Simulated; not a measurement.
The numbers below are computed, except where a source is named.
All-electron atom: Bh4+ in [Hg] 5f14 6p5.75 6d3 7s0.25 (fractional occupations, a model configuration).

Level of theory: Dirac Kohn-Sham, PBEsol, spin-unpolarised, spherical densities, finite nucleus; open shells fill j = l - 1/2 first; Fermi nuclear charge, rms radius 5.97 fm (estimated from 0.836 A^(1/3) + 0.57 fm) (a radial shooting solver on a logarithmic mesh with Libxc functionals).

Energy parts (eV):
| part | energy |
|---|---|
| total | -1136881.30 |
| kinetic | 1546585.35 |
| electron-nucleus | -3073974.32 |
| Hartree | 407644.42 |
| exchange-correlation | -17136.75 |

Orbitals (lengths in bohr, moments of r in powers of bohr):
orbital	occ.	eigenvalue (eV)	<r>	<r^4>	<1/r>	small-component weight
1s1/2	2	-169238.0	0.01070	8.345e-08	166.1	1.83e-01
2s1/2	2	-33665.82	0.04395	0.00001034	43.77	4.47e-02
2p1/2	2	-32728.64	0.03455	5.531e-06	44.10	4.52e-02
2p3/2	4	-24342.54	0.04706	0.00001446	27.21	3.52e-02
3s1/2	2	-8926.366	0.1157	0.0003696	15.53	1.56e-02
3p1/2	2	-8475.204	0.1074	0.0003017	15.52	1.57e-02
3p3/2	4	-6469.173	0.1297	0.0006035	11.02	1.27e-02
3d3/2	4	-5760.520	0.1108	0.0003669	10.92	1.26e-02
3d5/2	6	-5398.279	0.1171	0.0004402	10.19	1.20e-02
4s1/2	2	-2505.961	0.2488	0.007029	6.636	6.00e-03
4p1/2	2	-2289.118	0.2446	0.006847	6.548	5.92e-03
4p3/2	4	-1728.290	0.2860	0.01251	5.013	4.78e-03
4d3/2	4	-1388.701	0.2781	0.01208	4.845	4.56e-03
4d5/2	6	-1293.854	0.2894	0.01404	4.584	4.31e-03
4f5/2	6	-846.7925	0.2696	0.01204	4.362	3.97e-03
4f7/2	8	-819.4487	0.2749	0.01292	4.265	3.86e-03
5s1/2	2	-645.8960	0.4972	0.1066	3.050	2.20e-03
5p1/2	2	-551.8028	0.5078	0.1189	2.944	2.09e-03
5p3/2	4	-397.3124	0.5919	0.2191	2.347	1.64e-03
5d3/2	4	-259.9499	0.6344	0.3087	2.135	1.40e-03
5d5/2	6	-237.5725	0.6613	0.3649	2.027	1.31e-03
5f5/2	6	-80.1478	0.8178	1.097	1.600	8.60e-04
5f7/2	8	-76.0360	0.8390	1.226	1.557	8.23e-04
6s1/2	2	-138.8538	1.052	2.150	1.311	5.92e-04
6p1/2	2	-107.5883	1.138	3.037	1.196	5.04e-04
6p3/2	3.75	-79.1363	1.371	6.396	0.9484	3.48e-04
6d3/2	3	-43.9043	1.765	19.02	0.7206	2.02e-04
6d5/2	0	-41.4899	1.851	22.90	0.6828	1.84e-04
7s1/2	0.25	-41.0627	2.362	53.23	0.5457	1.27e-04

The highest occupied level is 7s1/2 at -41.063 eV. The configuration is held as typed, so some empty levels lie below it. The electron density at the nucleus is 2.241e+07 e/bohr^3. The density falls to 0.001 e/bohr^3 at r = 3.45 bohr. Summed over all electrons, <r^2> = 47.32 bohr^2, which gives a Langevin (diamagnetic) susceptibility term of -37.5 x 10^-6 cm^3/mol.

The calculation behind this needed 0.24 s on one thread (processor not recorded).
